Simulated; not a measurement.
Ac II, 88 electrons, occupied as [Rn] 7s2. Calculated with a radial shooting solver on a logarithmic mesh with Libxc functionals: scalar-relativistic Kohn-Sham, exchange-only LDA, spin-polarised, spherical densities, point nucleus.

Unscreened Slater integrals over Kohn-Sham orbitals (hartree). They are taken over the spin-up orbitals.

| integral | value |
|---|---|
| F0(7s,7s) | 0.22642 |
| F0(7s,6p) | 0.27510 |
| G1(7s,6p) | 0.028905 |
| F0(7s,6s) | 0.28203 |
| G0(7s,6s) | 0.012380 |
| F0(7s,5d) | 0.29377 |
| G2(7s,5d) | 0.011213 |
| F0(6p,6p) | 0.45843 |
| F2(6p,6p) | 0.25032 |
| F0(6p,6s) | 0.50076 |
| G1(6p,6s) | 0.31257 |
| F0(6p,5d) | 0.55983 |
| F2(6p,5d) | 0.18682 |
| G1(6p,5d) | 0.058566 |
| G3(6p,5d) | 0.054844 |
| F0(6s,6s) | 0.56353 |
| F0(6s,5d) | 0.66292 |
| G2(6s,5d) | 0.12058 |
| F0(5d,5d) | 0.93500 |
| F2(5d,5d) | 0.49541 |
| F4(5d,5d) | 0.33630 |

Run time: the calculation behind this took 0.36 s on one thread (processor not recorded).
